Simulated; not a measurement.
Values are calculated unless marked as measured or tabulated.
Lr77+, 26 electrons, occupied as [Ar] 3d8 (the NIST ground configuration).

Code: a radial shooting solver on a logarithmic mesh with Libxc functionals. Model: scalar-relativistic Kohn-Sham, r2SCAN, spin-polarised, spherical densities, finite nucleus; open shells are filled with parallel spins first (spin-orbit coupling, left out, can overturn this in heavy ions); meta-GGA in the generalised Kohn-Sham scheme; Fermi nuclear charge, rms radius 5.95 fm (estimated from 0.836 A^(1/3) + 0.57 fm).

Energy parts (hartree):
total: -31154.2275
kinetic: 40040.6012
electron-nucleus: -74625.5161
Hartree: 3783.3351
exchange-correlation: -352.6478

Orbitals (lengths in bohr, moments of r in powers of bohr):
[
 {"orbital": "1s up", "occ.": "1", "eigenvalue (hartree)": "-5873.953", "<1/r>": "153.0", "<r>": "0.01142"},
 {"orbital": "1s down", "occ.": "1", "eigenvalue (hartree)": "-5873.953", "<1/r>": "153.0", "<r>": "0.01142"},
 {"orbital": "2s up", "occ.": "1", "eigenvalue (hartree)": "-1321.449", "<1/r>": "36.29", "<r>": "0.04775"},
 {"orbital": "2s down", "occ.": "1", "eigenvalue (hartree)": "-1320.862", "<1/r>": "36.30", "<r>": "0.04773"},
 {"orbital": "2p up", "occ.": "3", "eigenvalue (hartree)": "-1090.965", "<1/r>": "28.09", "<r>": "0.04613"},
 {"orbital": "2p down", "occ.": "3", "eigenvalue (hartree)": "-1090.432", "<1/r>": "28.10", "<r>": "0.04610"},
 {"orbital": "3s up", "occ.": "1", "eigenvalue (hartree)": "-488.6729", "<1/r>": "13.56", "<r>": "0.1210"},
 {"orbital": "3s down", "occ.": "1", "eigenvalue (hartree)": "-487.9320", "<1/r>": "13.54", "<r>": "0.1210"},
 {"orbital": "3p up", "occ.": "3", "eigenvalue (hartree)": "-424.5639", "<1/r>": "11.33", "<r>": "0.1264"},
 {"orbital": "3p down", "occ.": "3", "eigenvalue (hartree)": "-423.8641", "<1/r>": "11.31", "<r>": "0.1265"},
 {"orbital": "3d up", "occ.": "5", "eigenvalue (hartree)": "-381.9313", "<1/r>": "10.34", "<r>": "0.1148"},
 {"orbital": "3d down", "occ.": "3", "eigenvalue (hartree)": "-381.0255", "<1/r>": "10.33", "<r>": "0.1149"}
]

The highest occupied level is 3d down at -10368.2 eV. The density falls to 0.001 e/bohr^3 at r = 0.44 bohr. Spin moment in Bohr magnetons: 2. Summed over all electrons, <r^2> = 0.2885 bohr^2, which gives a Langevin (diamagnetic) susceptibility term of -0.228 x 10^-6 cm^3/mol.

Cost: the calculation behind this took 0.12 s on one thread (processor not recorded).
